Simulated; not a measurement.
The numbers below are computed, except where a source is named.
How relativity changes the ionisation of the nobelium ion No2+ ([Rn] 5f14) to No3+ ([Rn] 5f13). Spin-unpolarised spherical Kohn-Sham, LDA (Slater exchange, Perdew-Wang correlation), point nucleus unless stated (finite: rms radius 5.8989 fm), a radial shooting solver on a logarithmic mesh with Libxc functionals. A level marked "c x" has the speed of light scaled by that factor and shares open shells by 2j + 1; other Dirac levels either fill j = l - 1/2 first or share by 2j + 1.

non-rel.: E(No2+) (hartree) -32782.6364; E(No3+) (hartree) -32781.2583; IE (eV) 37.499; HOMO 5f; <r> HOMO (bohr) 0.9697
scalar-rel.: E(No2+) (hartree) -36574.1252; E(No3+) (hartree) -36573.0600; IE (eV) 28.986; HOMO 5f; <r> HOMO (bohr) 1.048
scalar-rel., finite nucleus: E(No2+) (hartree) -36523.5168; E(No3+) (hartree) -36522.4508; IE (eV) 29.007; HOMO 5f; <r> HOMO (bohr) 1.048
Dirac, 2j+1 shares: E(No2+) (hartree) -36793.3839; E(No3+) (hartree) -36792.3327; IE (eV) 28.606; HOMO 5f7/2; <r> HOMO (bohr) 1.073
Dirac, low j first: E(No2+) (hartree) -36793.3839; E(No3+) (hartree) -36792.3716; IE (eV) 27.547; HOMO 5f7/2; <r> HOMO (bohr) 1.073
Dirac, 2j+1 shares, finite nucleus: E(No2+) (hartree) -36741.2712; E(No3+) (hartree) -36740.2190; IE (eV) 28.631; HOMO 5f7/2; <r> HOMO (bohr) 1.073
Dirac, c x 5: E(No2+) (hartree) -32898.8473; E(No3+) (hartree) -32897.4826; IE (eV) 37.135; HOMO 5f7/2; <r> HOMO (bohr) 0.9727
Dirac, c x 10: E(No2+) (hartree) -32811.4683; E(No3+) (hartree) -32810.0936; IE (eV) 37.408; HOMO 5f7/2; <r> HOMO (bohr) 0.9704

NIST Atomic Spectra Database: 25.8 eV (semi-empirical). The relativistic part of the total energy of No2+ is -3959 hartree (Dirac, 2j+1 shares, finite nucleus), 12 % of the non-relativistic value. Spin polarisation and multiplet splitting of open shells are left out at every level.

Beside tabulated values, note that relativity, absent from the non-relativistic runs, is large for the heavy elements, and spin-unpolarised runs miss the spin-polarisation part of the exchange energy of open shells, and scalar-relativistic runs lack spin-orbit coupling.

Run times: 16 timed runs behind this needed 0.14 to 0.25 s of wall time each (median 0.23 s), on one thread (processor not recorded).
